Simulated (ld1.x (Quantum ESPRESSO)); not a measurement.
**Building the ultrasoft potential for Au (Z = 79) (PBE, scalar-relativistic).**

ld1.x (Quantum ESPRESSO) 7.5 input, shortened:

```
&input
   title='Au', zed=79., rel=1, dft='PBE', iswitch=3,
   config='[Xe] 4f14 5d10 6s1 6p0'
 /
 &inputp
   pseudotype=3, tm=.true., lloc=-1, rcloc=1.65,
   nlcc=.false.,
   which_augfun='PSQ', rmatch_augfun_nc=.true.
 /
8
5S  1  0   2.00   0.00  1.20  1.30  0.0
6S  2  0   1.00   0.00  1.20  1.30  0.0
5P  2  1   6.00   0.00  1.40  1.60  0.0
6P  3  1   0.00   0.00  1.40  1.60  0.0
5D  3  2  10.00   0.00  2.15  2.40  0.0
5D  3  2   0.00  -0.15  2.15  2.40  0.0
4F  4  3  14.00   0.00  0.65  0.90  0.0
4F  4  3   0.00  -3.30  0.65  0.90  0.0
 &test
   configts(1)='4f14 5s2 5p6 5d10 6s1 6p0'
 /
```

All-electron outer shells of the reference configuration (PBE, scalar-relativistic, ld1.x):

| shell | level (eV) | outermost node (bohr) | outermost maximum (bohr) |
| --- | --- | --- | --- |
| 4p | -546.41 | 0.22 | 0.40 |
| 4d | -325.90 | 0.20 | 0.41 |
| 5s | -108.37 | 0.48 | 0.84 |
| 4f | -81.12 | – | 0.37 |
| 5p | -59.78 | 0.52 | 0.96 |
| 5d | -6.88 | 0.56 | 1.21 |
| 6s | -5.76 | 1.11 | 2.32 |
| 6p | -0.77 | 1.32 | 3.64 |

What the tests gave:

```
Configuration tests                       : test run stopped at test 2 of 7 (negative rho)
Lowest eigenvalue of the overlap operator : -1.17 (s channel); it is negative, so in a basis up to 400 Ry S is not positive definite and the file is unfit for use
Density cutoff estimated by the generator : 1436 Ry
```

The ghost test of this file was not conclusive. Its overlap operator is not positive definite in a basis up to 400 Ry (lowest eigenvalue s -1.17, p -0.42), so the file is unfit for use: the generalised eigenproblem breaks down once the basis is large enough, and its test numbers describe a broken file.

Generation and tests took about 2.5 s on one core of a shared server CPU.
